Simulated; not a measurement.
Series: 29-atom H-ended SiGe nanodots. Isolated molecules, 0 K electronic values unless said otherwise. Each species was relaxed from one start; no search for lower structures was made at this level. All members: neutral, multiplicity 1. Level: PBE0-D3(BJ)/def2-SVP // PBE-D3(BJ)/def2-SVP, beside PBE-D3(BJ)/def2-SVP at the same geometries.  The sites of the replaced atoms aren't shown; other arrangements give other values. Orbital energies are measured against the vacuum level.

| species | LUMO, PBE (eV) | LUMO, PBE0-D3(BJ) (eV) |
|---|---|---|
| Si28Ge1H36 nanodot, Ge core | -2.49 | -1.88 |
| Si29H36 nanodot | -2.43 | -1.82 |
| Si25Ge4H36 nanodot, form with Ge on sites drawn at random | -2.42 | withheld |
| Si18Ge11H36 nanodot, form with Ge on sites drawn at random | -2.32 | -1.72 |
| Si12Ge17H36 nanodot, Ge core | -2.28 | -1.66 |
| Si10Ge19H36 nanodot, form with Ge on sites drawn at random | -2.17 | -1.54 |
| Si3Ge26H36 nanodot, form with Ge on sites drawn at random | -2.07 | -1.45 |

**Question.** Fit y = a + b·x, y being the LUMO at the first level, to the 6 complete rows by least squares, with x = the PBE value in eV. Give a, b and the rms residual, and predict the withheld value.

**Answer.** Means of the 6 rows: x̄ = -2.2933, ȳ = -1.6783 eV. Σ(x − x̄)² = 0.12333 and Σ(x − x̄)(y − ȳ) = 0.12843, so b = 1.041 and a = ȳ − b·x̄ = 0.709 eV. The rms residual is 0.008 eV. At x = -2.42 the line gives -1.81 eV. The run for Si25Ge4H36 nanodot, form with Ge on sites drawn at random gave -1.81 eV, so the line is off by 0.00 eV, within twice the rms residual.

Codes: unnamed code.
